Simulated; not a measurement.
Reaction (formal hydrolysis of a C–Al bond): `CC(C)(C)[CH2][AlH][Cl]` + H₂O → `CC(C)(C)CO` + `[AlH2][Cl]`

Computed with an electronic-structure code on PBE0-D4/def2-TZVP structures; ΔE is electronic, products minus reactants. CCSD(T)/CBS adds triple-zeta CCSD(T) − MP2 to the extrapolated MP2 energy (def2 sets, frozen cores). This one scheme is used for every species. DFT in def2-TZVPP. HSE06 is defined as in plane-wave codes. Each species was taken in one conformer, which may not be the lowest.

`CC(C)(C)[CH2][AlH][Cl]`:

Cartesian coordinates in Å:
```
C 1.216 0.180 1.069
C -0.127 -0.120 0.410
C -0.011 -1.402 -0.414
C -1.186 -0.314 1.492
C -0.526 1.040 -0.521
Al 0.563 1.079 -2.142
Cl -0.420 0.975 -4.005
H 1.522 -0.641 1.724
H 1.158 1.088 1.675
H 2.008 0.325 0.327
H 0.230 -2.266 0.211
H 0.797 -1.329 -1.159
H -0.941 -1.618 -0.947
H -0.913 -1.125 2.174
H -1.305 0.598 2.084
H -2.157 -0.555 1.051
H -1.571 0.923 -0.835
H -0.475 1.991 0.023
H 2.139 1.173 -2.217
```

H₂O:

```xyz
3

O    -0.074    0.254    0.286
H     0.230    0.448   -0.603
H    -0.156   -0.702    0.317
```

`CC(C)(C)CO`:

```xyz
18

C    -1.269    0.422    0.817
C    -0.068    0.126   -0.075
C    -0.283    0.729   -1.459
C     1.197    0.710    0.546
C     0.086   -1.387   -0.247
O     0.287   -2.095    0.957
H    -2.194    0.060    0.359
H    -1.161   -0.067    1.786
H    -1.374    1.498    0.982
H     0.573    0.539   -2.114
H    -0.419    1.811   -1.393
H    -1.173    0.310   -1.938
H     2.081    0.473   -0.056
H     1.358    0.333    1.560
H     1.126    1.798    0.618
H     0.902   -1.587   -0.957
H    -0.831   -1.796   -0.681
H     1.160   -1.878    1.294
```

`[AlH2][Cl]`:

Z-matrix (Å, degrees):
```
Al
Cl 1 2.097
H 1 1.575 2 117.5
H 1 1.575 2 117.5 3 -180.0
```

CCSD(T)/CBS gives +0.85 eV.

Task: Another level gave +0.75 eV. Which?
A. HSE06/def2-TZVPP
B. r2SCANh-D4/def2-TZVPP
C. BLYP/def2-TZVPP
D. CAM-B3LYP-D4/def2-TZVPP

Result: A. HSE06 0.75, CAM-B3LYP-D4 0.70, BLYP 0.64, r2SCANh-D4 0.80 eV.

Largest T1 diagnostic among the species: 0.009.

At CCSD(T), def2-SVP lies −0.29 eV from the extrapolated value and def2-TZVPP −0.06 eV. Leaving LDA and LC-ωPBE aside and taking each functional with its dispersion term where it has one, the values, not all of them listed here, spread over 0.14 eV, from B97M-V to HSE06-D4. In def2-TZVPP, CCSD(T) changes the Hartree–Fock value by +0.27 eV (the triples alone add +0.03 eV) and MP2 changes it by +0.37 eV.

CCSD(T)/CBS has its own doubt, a few kJ/mol and more with outer-core shells, so smaller differences from it don't rank the levels.

Wall-clock times of runs on species here (3 to 19 atoms): PBE0-D4/def2-TZVPP single point (4 runs), 0.2 to 14 s each on 2 to 4 threads, plus one NVIDIA H100 GPU for 2 of the runs; PBE0-D4/def2-TZVP vibrational analysis (2 runs), 0.8 to 2.9 s each on 2 to 4 threads; B97M-V/def2-TZVPP single point (4 runs), 0.55 to 14 s each on 2 to 4 threads, plus one NVIDIA H100 GPU for 2 of the runs; PBE0-D4/def2-TZVP relaxation (4 runs), 0.8 to 26 s each on 2 to 4 threads, plus one NVIDIA H100 GPU for 2 of the runs. They ran on AMD EPYC 7R13 or Arm Neoverse V1 (where recorded). Some hosts and some GPUs were shared with other jobs. The program was a development build.
